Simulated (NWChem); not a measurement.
InH5O; SMILES of its parts O.[InH3]

```xyz
7

In    -0.0059    -0.3973     0.0000
H      0.9010    -0.4142     1.5053
H      0.9010    -0.4142    -1.5053
H     -1.7127    -0.7527     0.0000
O     -0.0861     2.0485     0.0000
H      0.4434     2.3303     0.7713
H      0.4434     2.3303    -0.7713
```
Atoms are numbered in this order, from 1.

Computed with NWChem. Coordinates come from a PBE-D3(BJ)/def2-SVP optimisation. def2 effective core potentials on In; no spin-orbit coupling. Level PBE/def2-SVP: energy and gradient on several grids; changes count from the extra-fine grid, which is no exact limit either.

Q: Which is the coarsest grid (xfine; fine; coarse; medium; xcoarse) from which on the energy stays within 500 μHa and each gradient component within 500 μHa/bohr of xfine?

A: medium.
```json
[
 {"grid": "xcoarse", "size of the energy change (μHa)": "6000", "largest change of a gradient component (μHa/bohr)": "10000", "time, medium = 1 (rough)": "0.5"},
 {"grid": "coarse", "size of the energy change (μHa)": "300", "largest change of a gradient component (μHa/bohr)": "900", "time, medium = 1 (rough)": "about 1"},
 {"grid": "medium", "size of the energy change (μHa)": "50", "largest change of a gradient component (μHa/bohr)": "100", "time, medium = 1 (rough)": "about 1"},
 {"grid": "fine", "size of the energy change (μHa)": "< 10", "largest change of a gradient component (μHa/bohr)": "< 30", "time, medium = 1 (rough)": "about 1"},
 {"grid": "xfine", "size of the energy change (μHa)": "< 10", "largest change of a gradient component (μHa/bohr)": "< 30", "time, medium = 1 (rough)": "about 1"}
]
```
